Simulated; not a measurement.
def2 core potentials replace the inner electrons of Sn.

Species: Si10Sn4H20 nanodot, form with Sn on one chosen set of sites (charge 0, multiplicity 1).

Computed with PBE-D3(BJ)/def2-SVP. No frequencies were computed at this level.

Input:
```yaml
crystal:
  periodic: [false, false, false]
  atoms:
    - { symbol: Sn, position_ang: [-2.082071, 0.689763, 0.605414] }
    - { symbol: Si, position_ang: [-0.69508, -0.695083, 2.286917] }
    - { symbol: Si, position_ang: [-0.525337, 2.277719, -0.760884] }
    - { symbol: Sn, position_ang: [0.689737, -2.082067, 0.605401] }
    - { symbol: Si, position_ang: [0.82447, 0.824459, -2.063866] }
    - { symbol: Si, position_ang: [2.277716, -0.525365, -0.760882] }
    - { symbol: Si, position_ang: [-3.639834, -0.818628, -0.786381] }
    - { symbol: Si, position_ang: [-2.287825, -2.287806, -2.00762] }
    - { symbol: Si, position_ang: [-0.818654, -3.639818, -0.786379] }
    - { symbol: Sn, position_ang: [-0.742411, -0.742399, -3.392989] }
    - { symbol: Si, position_ang: [0.614019, 0.614011, 3.69005] }
    - { symbol: Si, position_ang: [0.694216, 3.639539, 0.680963] }
    - { symbol: Sn, position_ang: [2.060444, 2.060409, 2.151879] }
    - { symbol: Si, position_ang: [3.63955, 0.694172, 0.680945] }
    - { symbol: H, position_ang: [-3.089813, 1.675032, 1.580164] }
    - { symbol: H, position_ang: [-1.585178, -1.585157, 3.026667] }
    - { symbol: H, position_ang: [-1.407577, 3.058379, -1.633646] }
    - { symbol: H, position_ang: [1.674993, -3.089821, 1.58015] }
    - { symbol: H, position_ang: [1.642541, 1.642531, -2.964201] }
    - { symbol: H, position_ang: [3.058361, -1.407603, -1.633659] }
    - { symbol: H, position_ang: [-4.482594, 0.016962, -1.636552] }
    - { symbol: H, position_ang: [-4.546721, -1.567012, 0.080242] }
    - { symbol: H, position_ang: [-3.083732, -3.083696, -2.94441] }
    - { symbol: H, position_ang: [0.016912, -4.482589, -1.636562] }
    - { symbol: H, position_ang: [-1.567056, -4.546701, 0.080231] }
    - { symbol: H, position_ang: [0.184882, -1.620024, -4.526876] }
    - { symbol: H, position_ang: [-1.62003, 0.184905, -4.526871] }
    - { symbol: H, position_ang: [-0.198442, 1.459327, 4.556127] }
    - { symbol: H, position_ang: [1.459319, -0.198467, 4.556126] }
    - { symbol: H, position_ang: [-0.11749, 4.542715, 1.486458] }
    - { symbol: H, position_ang: [1.583138, 4.484537, -0.112664] }
    - { symbol: H, position_ang: [3.042268, 3.042226, 3.15294] }
    - { symbol: H, position_ang: [4.542719, -0.117544, 1.486439] }
    - { symbol: H, position_ang: [4.484558, 1.583094, -0.112672] }
basis:
  gaussian: { orbitals: def2-svp }
hamiltonian:
  xc: pbe
  dispersion: d3bj
relax:
  max_steps: 150
  f_tol: 0.02
scf:
  lower_state_search: "off"
```

Output:

```
Functional definition: PBE
these checks for a lower state are left out or cut short: stability, starts, cluster_reference, orbital_swaps, neighbouring_geometries, increment
4284 factors; their error is unknown
mean field evaluation 1: about -102360.1716 eV, gradient 3.4e1 eV
mean field evaluation 2: about -102358.5550 eV, gradient 4.3e1 eV
mean field evaluation 4: about -102364.8613 eV, gradient 3.8e0 eV
mean field evaluation 8: about -102364.9008 eV, gradient 1.7e-1 eV
mean field evaluation 16: about -102364.5902 eV, gradient 3.6e-4 eV
mean field -102364.59016485 eV, -3761.8293033470 hartree, gradient 2.2e-6 eV, S^2 0.000000; 0 other end points of the search recorded, 0 dependent functions left out
reference -102364.59024627 eV, -3761.8293063390 hartree; 124, 124 occupied and 260, 260 virtual orbitals, 4284 factors
relax step   1: F+E_penalty+E_count = -102366.63016141 eV  Δ(F+E_penalty+E_count) = +0.000e0 eV  max|allowed force component| = 9.522e-1 eV/Å  Δτ_max = 0.0000 Å  (21 SCF iters, accepted)
these checks for a lower state are left out or cut short: stability, starts, cluster_reference, orbital_swaps, neighbouring_geometries, increment
4284 factors; their error is unknown
mean field evaluation 32: about -102365.1755 eV, gradient 1.5e-6 eV
mean field -102365.17548282 eV, -3761.8508133856 hartree, gradient 1.5e-6 eV, S^2 0.000000; 0 other end points of the search recorded, 0 dependent functions left out
reference -102365.17556511 eV, -3761.8508164095 hartree; 124, 124 occupied and 260, 260 virtual orbitals, 4284 factors
relax step   2: F+E_penalty+E_count = -102367.19256345 eV  Δ(F+E_penalty+E_count) = -5.624e-1 eV  max|allowed force component| = 3.717e-1 eV/Å  Δτ_max = 0.1995 Å  (19 SCF iters, accepted)
these checks for a lower state are left out or cut short: stability, starts, cluster_reference, orbital_swaps, neighbouring_geometries, increment
4284 factors; their error is unknown
mean field -102365.25726367 eV, -3761.8538187764 hartree, gradient 1.9e-6 eV, S^2 0.000000; 0 other end points of the search recorded, 0 dependent functions left out
reference -102365.25734609 eV, -3761.8538218052 hartree; 124, 124 occupied and 260, 260 virtual orbitals, 4284 factors
relax step   3: F+E_penalty+E_count = -102367.27905237 eV  Δ(F+E_penalty+E_count) = -8.649e-2 eV  max|allowed force component| = 1.147e-1 eV/Å  Δτ_max = 0.0493 Å  (20 SCF iters, accepted)
these checks for a lower state are left out or cut short: stability, starts, cluster_reference, orbital_swaps, neighbouring_geometries, increment
4284 factors; their error is unknown
mean field -102365.26822449 eV, -3761.8542215791 hartree, gradient 1.8e-6 eV, S^2 0.000000; 0 other end points of the search recorded, 0 dependent functions left out
reference -102365.26830699 eV, -3761.8542246108 hartree; 124, 124 occupied and 260, 260 virtual orbitals, 4284 factors
relax step   4: F+E_penalty+E_count = -102367.29001346 eV  Δ(F+E_penalty+E_count) = -1.096e-2 eV  max|allowed force component| = 2.830e-2 eV/Å  Δτ_max = 0.0715 Å  (19 SCF iters, accepted)
these checks for a lower state are left out or cut short: stability, starts, cluster_reference, orbital_swaps, neighbouring_geometries, increment
4284 factors; their error is unknown
mean field -102365.26228189 eV, -3761.8540031925 hartree, gradient 1.8e-6 eV, S^2 0.000000; 0 other end points of the search recorded, 0 dependent functions left out
reference -102365.26236436 eV, -3761.8540062231 hartree; 124, 124 occupied and 260, 260 virtual orbitals, 4284 factors
relax step   5: F+E_penalty+E_count = -102367.28521187 eV  Δ(F+E_penalty+E_count) = +4.802e-3 eV  max|allowed force component| = 7.794e-2 eV/Å  Δτ_max = 0.0796 Å  (19 SCF iters, rejected (line search))
these checks for a lower state are left out or cut short: stability, starts, cluster_reference, orbital_swaps, neighbouring_geometries, increment
4284 factors; their error is unknown
mean field -102365.27016373 eV, -3761.8542928449 hartree, gradient 1.8e-6 eV, S^2 0.000000; 0 other end points of the search recorded, 0 dependent functions left out
reference -102365.27024622 eV, -3761.8542958763 hartree; 124, 124 occupied and 260, 260 virtual orbitals, 4284 factors
relax step   6: F+E_penalty+E_count = -102367.29233828 eV  Δ(F+E_penalty+E_count) = -2.325e-3 eV  max|allowed force component| = 1.052e-2 eV/Å  Δτ_max = 0.0378 Å  (19 SCF iters, accepted)
these checks for a lower state are left out or cut short: stability, starts, cluster_reference, orbital_swaps, neighbouring_geometries, increment
4284 factors; their error is unknown
mean field evaluation 64: about -102365.2707 eV, gradient 1.0e-4 eV
mean field -102365.27067310 eV, -3761.8543115638 hartree, gradient 1.8e-6 eV, S^2 0.000000; 0 other end points of the search recorded, 0 dependent functions left out
reference -102365.27075561 eV, -3761.8543145960 hartree; 124, 124 occupied and 260, 260 virtual orbitals, 4284 factors
relax step   7: F+E_penalty+E_count = -102367.29285152 eV  Δ(F+E_penalty+E_count) = -5.132e-4 eV  max|allowed force component| = 7.551e-3 eV/Å  Δτ_max = 0.0262 Å  (19 SCF iters, accepted)
Total energy: -102367.29293403 eV, -3761.9286282824 hartree
Atom 0 at    -2.175403     0.736523     0.741871 Å, force     0.000940     0.007550     0.003536 eV/Å
Atom 1 at    -0.708050    -0.708047     2.313531 Å, force    -0.000519    -0.000517     0.003718 eV/Å
Atom 2 at    -0.599880     2.180845    -0.730590 Å, force    -0.000052     0.004354     0.001838 eV/Å
Atom 3 at     0.736501    -2.175413     0.741866 Å, force     0.007551     0.000938     0.003536 eV/Å
Atom 4 at     0.808089     0.808084    -2.025612 Å, force     0.000347     0.000347    -0.003088 eV/Å
Atom 5 at     2.180837    -0.599902    -0.730595 Å, force     0.004356    -0.000051     0.001837 eV/Å
Atom 6 at    -3.580731    -0.837254    -0.766819 Å, force     0.000496    -0.002473    -0.000454 eV/Å
Atom 7 at    -2.179692    -2.179665    -2.099517 Å, force    -0.006953    -0.006953    -0.001134 eV/Å
Atom 8 at    -0.837293    -3.580722    -0.766824 Å, force    -0.002473     0.000496    -0.000455 eV/Å
Atom 9 at    -0.666855    -0.666841    -3.567917 Å, force     0.002665     0.002665     0.006313 eV/Å
Atom 10 at     0.645271     0.645258     3.676350 Å, force     0.000578     0.000577    -0.000880 eV/Å
Atom 11 at     0.667888     3.610597     0.640332 Å, force    -0.001646     0.002277     0.000389 eV/Å
Atom 12 at     2.145504     2.145477     2.185160 Å, force     0.002254     0.002254    -0.000007 eV/Å
Atom 13 at     3.610605     0.667849     0.640326 Å, force     0.002276    -0.001646     0.000389 eV/Å
Atom 14 at    -3.211468     1.789442     1.656984 Å, force    -0.000242    -0.005383    -0.003593 eV/Å
Atom 15 at    -1.596281    -1.596269     3.155933 Å, force     0.000819     0.000819    -0.003514 eV/Å
Atom 16 at    -1.451961     2.986757    -1.685898 Å, force    -0.001158    -0.001883    -0.001705 eV/Å
Atom 17 at     1.789411    -3.211489     1.656975 Å, force    -0.005383    -0.000241    -0.003593 eV/Å
Atom 18 at     1.693541     1.693528    -2.875234 Å, force    -0.000443    -0.000443     0.000666 eV/Å
Atom 19 at     2.986738    -1.451990    -1.685907 Å, force    -0.001883    -0.001158    -0.001704 eV/Å
Atom 20 at    -4.466430    -0.005362    -1.661714 Å, force     0.000554    -0.001744     0.001272 eV/Å
Atom 21 at    -4.469180    -1.701522     0.094826 Å, force     0.002773     0.001044    -0.002551 eV/Å
Atom 22 at    -3.038294    -3.038256    -3.002242 Å, force     0.000184     0.000184     0.000554 eV/Å
Atom 23 at    -0.005411    -4.466426    -1.661722 Å, force    -0.001744     0.000555     0.001272 eV/Å
Atom 24 at    -1.701569    -4.469163     0.094820 Å, force     0.001044     0.002773    -0.002550 eV/Å
Atom 25 at     0.329429    -1.654337    -4.586677 Å, force     0.002463    -0.002582    -0.000420 eV/Å
Atom 26 at    -1.654343     0.329454    -4.586673 Å, force    -0.002582     0.002463    -0.000420 eV/Å
Atom 27 at    -0.210343     1.515689     4.564366 Å, force    -0.000408    -0.000286    -0.000098 eV/Å
Atom 28 at     1.515694    -0.210366     4.564364 Å, force    -0.000286    -0.000407    -0.000098 eV/Å
Atom 29 at    -0.244082     4.490331     1.459841 Å, force     0.000379    -0.000511     0.001214 eV/Å
Atom 30 at     1.548299     4.502046    -0.201471 Å, force    -0.002110    -0.000636     0.000511 eV/Å
Atom 31 at     3.147065     3.147025     3.189511 Å, force    -0.000649    -0.000649    -0.002505 eV/Å
Atom 32 at     4.490331    -0.244132     1.459832 Å, force    -0.000511     0.000379     0.001214 eV/Å
Atom 33 at     4.502061     1.548252    -0.201478 Å, force    -0.000637    -0.002110     0.000511 eV/Å
Dipole moment:    -0.016659    -0.016659     0.018202 e Å
Checks for a lower state left out: stability, starts, cluster_reference, orbital_swaps, neighbouring_geometries, increment
```

Cost: about 2.8 core-minutes (a rough figure).
